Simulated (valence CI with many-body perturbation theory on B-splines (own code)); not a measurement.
Valence orbitals of Th LII

Computed by relativistic CI+MBPT: three valence electrons over a frozen Dirac-Fock core [Kr], radial functions for each j: 7 s, 7 p, 8 d, 6 f, 4 g, 1 h, with the one-electron correlation potential Σ1, the two-electron term Σ2, the three-electron term Σ3, Breit, model QED; selected CI, second order for the rest, scaled by the run's own slope (own B-spline code, finite nucleus).

No measured spectrum was set against this ion. As an estimate, large intervals hold to a few tenths of a per cent, small ones and those within an open d or f shell to about a per cent. The list stops below the first excitations out of the core.

These are the spectroscopic orbitals of the CI (the correlating ones are not listed), shaped by the core and the other valence electrons. h is the expectation value of the core's Dirac-Fock operator, without the valence repulsion; Σ1 is computed up to l = 3 at one energy for each symmetry, that of its lowest orbital but kept below the first core excitation, so for empty shells it is not the orbital's own correlation shift; Breit and QED include the response of the core.

```
Orbital  h (hartree)  Σ1 (cm⁻¹)  Breit (cm⁻¹)  QED (cm⁻¹)  ⟨r⟩ (bohr)
  5s1/2      -79.247     -12903         12972        9828      0.5246
  6s1/2      -51.954      -5203          6828        5270      0.7980
  7s1/2      -36.723      -2735          3972        3135       1.130
  5p1/2      -76.598     -13360         19969         951      0.5258
  6p1/2       -50.51      -5528         10746         526      0.8037
  7p1/2      -35.851      -2945          6291         318       1.140
  5p3/2       -72.26     -11082         10628        1561      0.5594
  6p3/2      -48.178      -4800          5842         867      0.8439
  7p3/2      -34.451      -2610          3945         527       1.188
  4d3/2      -113.42     -25297         20313       -1558      0.3128
  5d3/2      -68.216     -12657          9124        -572      0.5532
  6d3/2      -45.974      -5820          4985        -299      0.8483
  4d5/2      -111.39     -23997         12701        -503      0.3197
  5d5/2        -67.3     -12314          5786        -115      0.5616
  6d5/2      -45.471      -5626          3183       -51.1      0.8584
  4f5/2       -101.7     -49623          6989       -1509      0.2895
  5f5/2      -63.109     -12444          3218        -579      0.5420
  4f7/2       -101.1     -42075          2236       -1069      0.2924
  5f7/2      -62.825     -11799          1146        -379      0.5452
  5g7/2      -59.715                    -38.0        -292      0.5006
  5g9/2      -59.609                     -609        -205      0.5022
```

Among the shells of the start configuration 4d3, Σ1 is largest in size for 4d3/2, where it is 0.10 % of h.

Lowest root of each symmetry, sizes in configuration state functions:

| J | Parity | Roots | Reference | Variational | Second order | Change by selected CI (cm⁻¹) | Change by second order (cm⁻¹) |
| --- | --- | --- | --- | --- | --- | --- | --- |
| 1/2 | even | 2 | 59 | 2160 | 2450 | -2738 | -1 |
| 3/2 | even | 5 | 104 | 4037 | 4247 | -2904 | -1 |
| 5/2 | even | 5 | 126 | 4862 | 5487 | -2021 | -1 |
| 7/2 | even | 3 | 123 | 4518 | 6064 | -2539 | -1 |
| 9/2 | even | 3 | 107 | 3857 | 5517 | -2511 | -1 |
| 11/2 | even | 1 | 75 | 2564 | 4719 | -2531 | -2 |
| 1/2 | odd | 3 | 71 | 3558 | 2054 | -2474 | 0 |
| 3/2 | odd | 4 | 126 | 5988 | 7263 | -3534 | -1 |
| 5/2 | odd | 5 | 150 | 7222 | 7612 | -3898 | -1 |
| 7/2 | odd | 5 | 150 | 7445 | 3159 | -1810 | -1 |
| 9/2 | odd | 4 | 128 | 6464 | 2899 | -1903 | 0 |
| 11/2 | odd | 3 | 95 | 5628 | 1676 | -2172 | -1 |
| 13/2 | odd | 2 | 59 | 4023 | 1006 | -2349 | -1 |
| 15/2 | odd | 1 | 34 | 2102 | 969 | -2407 | -1 |

The run behind this took 32 s (wall time) on one thread of Intel Xeon at 2.3 GHz. The host was shared with other jobs, which can slow a run.
